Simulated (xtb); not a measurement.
xtb input (GFN2-xTB):

```bash
xtb mol.xyz --gfn 2 --ohess tight --chrg 0 --uhf 1
```
mol.xyz:
```
16

C     -2.72670964    -0.36008234     0.28016123
C     -1.49864173     0.29114834    -0.47856688
C     -0.22022320    -0.14503362     0.25112721
C      1.06141661     0.39746252    -0.47890403
C      2.34285695    -0.20519484     0.12798866
Cl     1.13007636     2.11237000    -0.48886309
H     -2.67608877    -1.40445789     0.32505490
H     -2.74437990     0.00378020     1.33337203
H     -1.58695956     1.38613487    -0.43987601
H     -1.49068124    -0.05778083    -1.48041903
H     -0.15215817    -1.26826448     0.27869561
H     -0.18236639     0.22162658     1.31142981
H      1.01246977     0.01612782    -1.53841509
H      3.18626224     0.13509831    -0.37234424
H      2.38559265     0.08184625     1.20849731
H      2.30220418    -1.32659553     0.11970862
```

End of the output:

```
optimized geometry written to: xtbopt.xyz

           -------------------------------------------------
          | TOTAL ENERGY              -20.275477740909 Eh   |
          | TOTAL ENTHALPY            -20.132530090281 Eh   |
          | TOTAL FREE ENERGY         -20.175207300603 Eh   |
          | GRADIENT NORM               0.000141989213 Eh/α |
          | HOMO-LUMO GAP               4.091501249281 eV   |
           -------------------------------------------------

------------------------------------------------------------------------
------------------------------------------------------------------------
 total:
 SCF:
 ANC optimizer:
 analytical hessian:
```
